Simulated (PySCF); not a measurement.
# Simulated characterisation data

Computed data (PySCF): NMR shieldings at PBE0/pcSseg-1/GIAO, structure optimised with GFN2-xTB. In vacuum, one averaged value for each set of equivalent atoms, single conformer, non-relativistic Hamiltonian.

Referencing at the same level of theory: 1H (σ = 31.72 ppm) and 13C (σ = 186.93 ppm) against TMS. Splittings of carbon signals by F and P are missing where no couplings were computed. Where no couplings were computed, multiplicities follow the n + 1 count of equivalent neighbours, and m marks all less simple cases (inequivalent or close neighbours, rings, F or P nearby). Shifts are as computed. Against solution values, carbons near 30 ppm lie about +3 ppm off and those near 130 ppm about +5 ppm; carbons on Cl a further +6 ppm. Of 1211 compounds with measured shifts, 218 miss one by over three times the rms of a fit or turn the order of signals round; such compounds aren't used in these exercises. Carbons bonded to Cl come out too deshielded.

**1.** `[SiH3]c1nncc(Cl)n1`, C$_{3}$H$_{4}$ClN$_{3}$Si. 1H NMR (500 MHz, computed): δ 9.55 (s, 1H), 4.74 (s, 3H). 13C{1H} NMR (computed): δ 179.0, 168.5, 156.0.

**2.** `InChI=1S/C8H8F2O/c1-5-3-6(4-11-2)8(10)7(5)9/h3H,1,4H2,2H3`. 1H NMR (500 MHz, computed): δ 6.40 (m, 1H), 6.06 (m, 1H), 5.76 (m, 1H), 4.40 (s, 2H), 3.68 (s, 3H). 13C{1H} NMR (computed): δ 153.1, 146.8, 145.2, 144.0, 130.3, 111.3, 72.9, 61.7.

**3.** SMILES CCOC1=C(F)N(C)CC1, C$_{7}$H$_{12}$FNO. 1H NMR (500 MHz, computed): δ 4.16 (q, 2H), 2.94 (m, 2H), 2.69 (m, 2H), 2.41 (s, 3H), 1.31 (t, 3H). 13C{1H} NMR (computed): δ 151.2, 119.0, 68.3, 50.3, 39.1, 30.7, 18.1.

**4.** `C=C[C@@H]1C[P@]1(=O)C(F)(F)F`, C$_{5}$H$_{6}$F$_{3}$OP. 1H NMR (500 MHz, computed): δ 5.74 (m, 1H), 5.73 (m, 1H), 5.53 (m, 1H), 3.01 (m, 1H), 2.28 (m, 1H), 1.46 (m, 1H). 13C{1H} NMR (computed): δ 140.2 (CH), 132.0 (C), 125.5 (CH2), 36.1 (CH), 20.2 (CH2).

Time and hardware: 4 timed runs behind this (PBE0/pcSseg-1 NMR shielding; inputs of 12 to 22 atoms) took 20 s to 2.3 min of wall time each, on one thread of Arm Neoverse V1 (where recorded). Some hosts were shared with other jobs.
